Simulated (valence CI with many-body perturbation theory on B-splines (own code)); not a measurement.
## Sg LXXV: calculated level list

Level of theory: relativistic CI+MBPT: four valence electrons over a frozen Dirac-Fock core [Ar] 3d10, radial functions for each j: 11 s, 11 p, 9 d, 7 f, 5 g, 2 h, 1 i, with the one-electron correlation potential Σ1, the two-electron term Σ2, the three-electron term Σ3, Breit, model QED; selected CI, second order for the rest (own B-spline code, finite nucleus).

The last digits are not significant, and no measured levels were compared; by estimate large intervals hold to a few tenths of a per cent, small ones and those within an open d or f shell to about a per cent.

Levels 1 to 45 of 75, with energies above the lowest level, (4s^2 4p1/2^2) J=0. "Leading %" is the weight of the configuration and term that name the level; weights of strongly mixed levels are sums over their largest components and can fall short. In the jj column 3d3/2^4 stands for four electrons in 3d with j = 3/2.

| No. | Configuration | Term | J | E (eV) | Leading % | g | Second component | Leading jj |
| --- | --- | --- | --- | --- | --- | --- | --- | --- |
| 1 | 4s2.4p2 | 3P | 0 | 0.0 | 67 |  | 32 % 4s2.4p2 1S | 4s^2 4p1/2^2 (100 %) |
| 2 | 4s2.4p2 | 3P | 1 | 682.8 | 100 | 1.490 |  | 4s^2 4p1/2 4p3/2 (100 %) |
| 3 | 4s2.4p2 | 1D | 2 | 689.4 | 66 | 1.156 | 34 % 4s2.4p2 3P | 4s^2 4p1/2 4p3/2 (100 %) |
| 4 | 4s.4p3 | 3P° | 2 | 875.0 | 49 | 1.501 | 24 % 4s.4p3 5S° | 4s 4p1/2^2 4p3/2 (99 %) |
| 5 | 4s.4p3 | 1P° | 1 | 898.0 | 30 | 1.117 | 28 % 4s.4p3 3D° | 4s 4p1/2^2 4p3/2 (94 %) |
| 6 | 4s2.4p.4d | 3F° | 2 | 953.8 | 75 | 0.751 | 20 % 4s2.4p.4d 1D° | 4s^2 4p1/2 4d3/2 (100 %) |
| 7 | 4s2.4p.4d | 3D° | 1 | 986.7 | 48 | 0.841 | 30 % 4s2.4p.4d 1P° | 4s^2 4p1/2 4d3/2 (94 %) |
| 8 | 4s2.4p.4d | 3P° | 2 | 1100.5 | 47 | 1.280 | 35 % 4s2.4p.4d 3D° | 4s^2 4p1/2 4d5/2 (99 %) |
| 9 | 4s2.4p.4d | 3F° | 3 | 1102.7 | 48 | 1.100 | 30 % 4s2.4p.4d 1F° | 4s^2 4p1/2 4d5/2 (100 %) |
| 10 | 4s.4p2.4d | 3D | 1 | 1148.2 | 48 | 0.469 | 34 % 4s.4p2.4d 5F | 4s 4p1/2^2 4d3/2 (100 %) |
| 11 | 4s.4p2.4d | 3D | 2 | 1155.3 | 30 | 1.105 | 15 % 4s.4p2.4d 5F | 4s 4p1/2^2 4d3/2 (99 %) |
| 12 | 4s.4p2.4d | 3D | 3 | 1290.5 | 38 | 1.329 | 17 % 4s.4p2.4d 5D | 4s 4p1/2^2 4d5/2 (98 %) |
| 13 | 4s.4p2.4d | 3D | 2 | 1304.0 | 26 | 1.039 | 24 % 4s.4p2.4d 3F | 4s 4p1/2^2 4d5/2 (99 %) |
| 14 | 4s2.4p2 | 3P | 2 | 1376.6 | 62 | 1.294 | 32 % 4s2.4p2 1D | 4s^2 4p3/2^2 (94 %) |
| 15 | 4s2.4p.4f | 3G | 3 | 1386.9 | 73 | 0.813 | 19 % 4s2.4p.4f 1F | 4s^2 4p1/2 4f5/2 (100 %) |
| 16 | 4s2.4p2 | 1S | 0 | 1392.9 | 67 |  | 32 % 4s2.4p2 3P | 4s^2 4p3/2^2 (99 %) |
| 17 | 4s2.4p.4f | 3F | 2 | 1399.5 | 43 | 0.900 | 30 % 4s2.4p.4f 1D | 4s^2 4p1/2 4f5/2 (93 %) |
| 18 | 4s2.4p.4f | 3D | 3 | 1435.1 | 53 | 1.193 | 30 % 4s2.4p.4f 3F | 4s^2 4p1/2 4f7/2 (98 %) |
| 19 | 4s2.4p.4f | 3G | 4 | 1435.8 | 42 | 1.073 | 32 % 4s2.4p.4f 1G | 4s^2 4p1/2 4f7/2 (100 %) |
| 20 | 4s.4p3 | 3D° | 2 | 1548.6 | 50 | 1.546 | 47 % 4s.4p3 5S° | 4s 4p1/2 4p3/2^2 (98 %) |
| 21 | 4s.4p3 | 3D° | 3 | 1563.4 | 93 | 1.304 |  | 4s 4p1/2 4p3/2^2 (93 %) |
| 22 | 4s.4p3 | 3P° | 0 | 1573.0 | 95 |  | 5 % 4s2.4p.4d 3P° | 4s 4p1/2 4p3/2^2 (95 %) |
| 23 | 4s.4p2.4f | 3F° | 2 | 1580.2 | 32 | 0.747 | 24 % 4s.4p2.4f 5G° | 4s 4p1/2^2 4f5/2 (79 %) |
| 24 | 4s.4p2.4f | 3F° | 3 | 1586.2 | 27 | 1.063 | 14 % 4s.4p2.4f 3G° | 4s 4p1/2^2 4f5/2 (94 %) |
| 25 | 4s.4p3 | 3P° | 1 | 1587.1 | 38 | 1.302 | 22 % 4s.4p3 3S° | 4s 4p1/2 4p3/2^2 (95 %) |
| 26 | 4s.4p3 | 1D° | 2 | 1590.3 | 55 | 0.986 | 12 % 4s.4p3 3D° | 4s 4p1/2 4p3/2^2 (72 %) |
| 27 | 4s.4p3 | 3S° | 1 | 1591.0 | 32 | 1.329 | 28 % 4s.4p3 3P° | 4s 4p1/2 4p3/2^2 (99 %) |
| 28 | 4s.4p2.4f | 3F° | 4 | 1626.9 | 40 | 1.245 | 17 % 4s.4p2.4f 5D° | 4s 4p1/2^2 4f7/2 (100 %) |
| 29 | 4s.4p2.4f | 3F° | 3 | 1633.5 | 25 | 1.012 | 23 % 4s.4p2.4f 3G° | 4s 4p1/2^2 4f7/2 (99 %) |
| 30 | 4s2.4p.4d | 3D° | 2 | 1664.4 | 49 | 1.050 | 20 % 4s2.4p.4d 1D° | 4s^2 4p3/2 4d3/2 (91 %) |
| 31 | 4s2.4p.4d | 3F° | 3 | 1666.3 | 50 | 1.068 | 38 % 4s2.4p.4d 1F° | 4s^2 4p3/2 4d3/2 (98 %) |
| 32 | 4s2.4p.4d | 3P° | 0 | 1667.5 | 95 |  | 5 % 4s.4p3 3P° | 4s^2 4p3/2 4d3/2 (95 %) |
| 33 | 4s2.4p.4d | 3P° | 1 | 1667.7 | 53 | 1.084 | 37 % 4s2.4p.4d 3D° | 4s^2 4p3/2 4d3/2 (95 %) |
| 34 | 4s2.4p.4d | 3F° | 4 | 1776.6 | 99 | 1.238 |  | 4s^2 4p3/2 4d5/2 (99 %) |
| 35 | 4p4 | 3P | 2 | 1778.8 | 58 | 1.303 | 28 % 4p4 1D | 4p1/2^2 4p3/2^2 (86 %) |
| 36 | 4s2.4p.4d | 1D° | 2 | 1786.4 | 44 | 1.214 | 43 % 4s2.4p.4d 3P° | 4s^2 4p3/2 4d5/2 (99 %) |
| 37 | 4p4 | 1S | 0 | 1792.7 | 55 |  | 28 % 4p4 3P | 4p1/2^2 4p3/2^2 (83 %) |
| 38 | 4s2.4p.4d | 3D° | 3 | 1804.4 | 66 | 1.213 | 32 % 4s2.4p.4d 1F° | 4s^2 4p3/2 4d5/2 (98 %) |
| 39 | 4s2.4p.4d | 1P° | 1 | 1810.5 | 62 | 1.072 | 26 % 4s2.4p.4d 3P° | 4s^2 4p3/2 4d5/2 (98 %) |
| 40 | 4s.4p2.4d | 5D | 1 | 1815.3 | 49 | 1.102 | 23 % 4s.4p2.4d 5F | 4s 4p1/2 4p3/2 4d3/2 (100 %) |
| 41 | 4s.4p2.4d | 5D | 0 | 1815.7 | 77 |  | 12 % 4s.4p2.4d 3P | 4s 4p1/2 4p3/2 4d3/2 (91 %) |
| 42 | 4s.4p2.4d | 5F | 2 | 1816.4 | 42 | 1.064 | 16 % 4s.4p2.4d 3F | 4s 4p1/2 4p3/2 4d3/2 (94 %) |
| 43 | 4s.4p2.4d | 5F | 3 | 1821.0 | 40 | 1.112 | 35 % 4s.4p2.4d 3F | 4s 4p1/2 4p3/2 4d3/2 (99 %) |
| 44 | 4s.4p2.4d | 3G | 4 | 1835.5 | 33 | 1.138 | 21 % 4s.4p2.4d 1G | 4s 4p1/2 4p3/2 4d3/2 (98 %) |
| 45 | 4s.4p2.4d | 3F | 2 | 1847.2 | 61 | 0.926 | 11 % 4s.4p2.4d 3P | 4s 4p1/2 4p3/2 4d3/2 (96 %) |

The ionisation energy to 4s2.4p 2P°_1/2 of the next ion comes out as 6464 eV (NIST: 6460 ± 90 eV (theoretical)). All 75 levels together are meant to be complete up to 2057.7 eV.

Run time: the run behind this took 3 min (wall time) on one thread of Arm Neoverse V2. The host was shared with other jobs.
